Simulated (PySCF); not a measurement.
Quadrupole couplings in Zr(C5H4Cl)Cl3 (SMILES Cl[c-]12->[Zr+]345([Cl])([Cl])([Cl])<-[cH]([cH]->3[cH]->41)[cH]->52)

Bonds: Zr1-C2 2.506 Å, Zr1-C4 2.505 Å, Zr1-C5 2.487 Å, Zr1-C6 2.487 Å, Zr1-C7 2.504 Å, Zr1-Cl12 2.352 Å, Zr1-Cl13 2.349 Å, Zr1-Cl14 2.350 Å, C2-Cl3 1.713 Å, C2-C4 1.416 Å, C2-C7 1.417 Å, C4-C5 1.416 Å, C5-C6 1.416 Å, C6-C7 1.416 Å. C4 carries H8; C5 carries H9; C6 carries H10; C7 carries H11.

[PySCF 2.14.0: field gradients with picture change; PBE0/pcSseg-1 (x2c-TZVPall-2c with s functions decontracted on Zr), two-component X2C with spin–orbit coupling (screened-nuclear two-electron part), isolated molecule, finite nuclei, PBE0-D3(BJ)/def2-SVP geometry]

Quadrupole moments (barn): 91Zr -0.176, 35Cl -0.08165. Density functionals give field gradients at transition metals only roughly, most of all for d10 centres.

Problem. Give Vzz, the asymmetry η and eQq/h.

Solution. 
```csv
nucleus,atoms,Vzz (au),η,eQq/h (MHz)
91Zr,Zr1,0.497,0.28,-20.5
35Cl,Cl3,4.164,0.09,-79.9
35Cl,Cl12/Cl13/Cl14,0.673,0.50,-12.91
```

Problem. Where would the pure NQR of 35Cl at Cl3 lie?

Solution. I = 3/2: ν = ½|eQq/h|(1 + η²/3)^½ = 40 MHz, an estimate for the free molecule; solids mostly lie some per cent lower.

Problem. What do the heavy atoms' gradients become without picture change?

Solution. 
```csv
atoms,with picture change,without
Zr1,0.497,0.518
```

Vzz in au. Without picture change the untransformed operator acts on decoupled orbitals, whose amplitude near the nucleus is too large.

The PySCF run behind this (14 atoms in its input) took 15 min on one thread of Arm Neoverse V1, with a peak memory of 2.3 GiB. The host was shared with other jobs, which can slow a run.
